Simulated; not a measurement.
Fm2+, 98 electrons, occupied as [Rn] 5f11 7d1 (not the ground configuration).

Method: Dirac Kohn-Sham, BLYP, spin-unpolarised, spherical densities, finite nucleus; open shells fill j = l - 1/2 first; Fermi nuclear charge, rms radius 5.89 fm (estimated from 0.836 A^(1/3) + 0.57 fm); computed with a radial shooting solver on a logarithmic mesh with Libxc functionals.

Energy parts (Ry):
part                        energy
total                  -69762.6933
kinetic                 89787.5825
electron-nucleus      -183966.3818
Hartree                 25539.1114
exchange-correlation    -1123.0054

Orbitals (lengths in bohr, moments of r in powers of bohr; <r^-3> diverges for s and p1/2; r(max) is where P^2 peaks; r(90%) holds 90 % of the orbital's charge):
orbital  occ.  eigenvalue (Ry)  r(90%)    r(max)  <r^-3>      <r^2>
1s1/2       2        -10449.48  0.0225  0.006922       -  0.0002052
2s1/2       2        -2017.758  0.0789   0.04254       -   0.002977
2p1/2       2        -1954.634  0.0677   0.02951       -   0.002004
2p3/2       4        -1524.855  0.0828   0.03955   48060   0.003159
3s1/2       2        -523.7706   0.192    0.1207       -    0.01934
3p1/2       2        -494.1725   0.184    0.1110       -    0.01718
3p3/2       4        -393.0069   0.212    0.1307   12370    0.02321
3d3/2       4        -346.2994   0.188   0.09982    2221    0.01722
3d5/2       6        -326.8591   0.196    0.1049    1620    0.01880
4s1/2       2        -140.8892   0.400    0.2676       -    0.08818
4p1/2       2        -127.0569   0.400    0.2626       -    0.08689
4p3/2       4        -99.59385   0.454    0.2999    3419     0.1126
4d3/2       4        -77.71739   0.456    0.2864   586.6     0.1096
4d5/2       6        -72.84165   0.471    0.2967   414.9     0.1174
4f5/2       6        -44.01060   0.464    0.2475   107.6     0.1062
4f7/2       8        -42.65638   0.471    0.2519   99.51     0.1098
5s1/2       2        -33.70336   0.800    0.5443       -     0.3601
5p1/2       2        -27.97207   0.830    0.5549       -     0.3833
5p3/2       4        -20.84747   0.945    0.6290   881.4     0.4971
5d3/2       4        -12.44417    1.05    0.6655   129.8     0.6002
5d5/2       6        -11.38858    1.10    0.6887   89.97     0.6469
5f5/2       6         -2.20373    1.67    0.8134   12.78      1.341
5f7/2       5         -2.05113    1.73    0.8304   11.43      1.431
6s1/2       2         -6.10774    1.77     1.138       -      1.726
6p1/2       2         -4.37489    1.98     1.229       -      2.124
6p3/2       4         -3.22892    2.35     1.439   132.3      2.979
7d3/2       1         -0.56551    8.18     5.440   1.724      37.57
7d5/2       0         -0.55127    8.35     5.578   1.256      39.21

The highest occupied level is 7d3/2 at -7.694 eV. The density falls to 0.001 e/bohr^3 at r = 3.44 bohr.

Run time: the run behind this took 0.31 s on one thread (processor not recorded).
